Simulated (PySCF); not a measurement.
H$_{8}$Ga$_{2}$N$_{2}$, singlet, at a GFN2-xTB geometry (such geometries of metal compounds can be far from the true shape).

Here is a job for PySCF.
```python
from pyscf import gto, scf, dft

mol = gto.Mole()
mol.atom = '''
    Ga    1.433257   -0.049141   -0.012427
    Ga   -1.433306    0.049058    0.004694
    N     0.048927    1.428563   -0.001842
    H     0.065426    2.051404   -0.811816
    H     0.074824    2.042069    0.815184
    H     2.195824   -0.060525    1.328230
    H     2.146227   -0.088494   -1.379180
    N    -0.048752   -1.428266    0.029461
    H    -0.075434   -2.068357   -0.766675
    H    -0.064204   -2.024080    0.859737
    H    -2.178815    0.089336    1.354358
    H    -2.163554    0.059145   -1.353439
'''
mol.basis = '6-31g*'
mol.charge = 0
mol.spin = 0
mol.verbose = 3
mol.build()

mf = dft.RKS(mol)
mf.xc = 'revpbe'
mf.kernel()
```

Give the total energy at the level REVPBE/6-31G* run with PySCF.

-3963.2044 Eh

What is the computed Mulliken (on the basis functions themselves) charges in atom order (REVPBE/6-31G*)?

Ga1 0.00, Ga2 0.00, N3 -0.81, H4 0.36, H5 0.36, H6 0.04, H7 0.04, N8 -0.81, H9 0.36, H10 0.36, H11 0.04, H12 0.04

Give the HOMO-LUMO gap at the level REVPBE/6-31G*.

5.63 eV

What is the computed number of basis functions (REVPBE/6-31G*)?

108

What is the computed HOMO energy (REVPBE/6-31G*)?

-6.38 eV

Roughly what does it cost on one core?

very roughly 26 core-seconds.
